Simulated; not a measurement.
Reactions of BrGaH4OSi, SMILES `[SiH3][O][GaH][Br]`.

Gas-phase electronic energies from the program, PBE0-D4/def2-TZVP geometries. CBS: MP2 limit from def2 TZ/QZ plus the TZ coupled-cluster correction, frozen cores. This one scheme is used for every species. DFT in def2-TZVPP. B3LYP here is the variant with VWN-RPA as its local correlation; programs differ in this. For Br, Ga, Se outer-core shells are correlated without core-valence functions, which leaves a few kJ/mol of doubt a bond. Scalar relativity is left out up to krypton. Each species was taken in one conformer, which may not be the lowest.

```csv
reaction,B3LYP-D4 (kJ/mol),PBE0-D4 (kJ/mol),PBE-D4 (kJ/mol),CCSD(T)/CBS(def2) (kJ/mol)
`[SiH3][O][GaH][Br]` + H₂ → `[SiH3][O][GaH2]` + HBr,116,116,115,119
`[SiH3][O][GaH][Br]` + H₂S → `[SiH3][O][GaH][SH]` + HBr,38,36,33,38
`[SiH3][O][GaH][Br]` + `BNCC` → `BN([SiH3])CC` + `[OH][GaH][Br]`,67,62,58,64
`[SiH3][O][GaH][Br]` + `[NH2][AlH][SeH]` → `[SiH3][NH][AlH][SeH]` + `[OH][GaH][Br]`,45,39,35,43
`[SiH3][O][GaH][Br]` + `OB(O)Br` → `OB(Br)O[SiH3]` + `[OH][GaH][Br]`,8,8,5,7
`[SiH3][O][GaH][Br]` → `[OH][GaH][Br]` + `[SiH2]`,331,337,322,335
`[SiH3][O][GaH][Br]` + HBr → `[Br][GaH][Br]` + silanol,-49,-57,-54,-48
`[SiH3][O][GaH][Br]` + `C=CCN` → `C=CCN[SiH3]` + `[OH][GaH][Br]`,46,41,36,48
```

Largest T1 diagnostic: 0.014, for `[SiH2]`.

Wall-clock times of runs on species here (2 to 15 atoms): PBE-D4/def2-TZVPP single point (18 runs), 0.1 to 6 s each on 2 to 4 threads; PBE0-D4/def2-TZVP vibrational analysis (17 runs), 0.15 s to 7.2 min each on 2 to 4 threads, plus one NVIDIA H100 GPU for 2 of the runs. They ran on various AMD EPYC, Arm Neoverse and Intel Xeon processors (where recorded). Some hosts and some GPUs were shared with other jobs. The program was a development build.
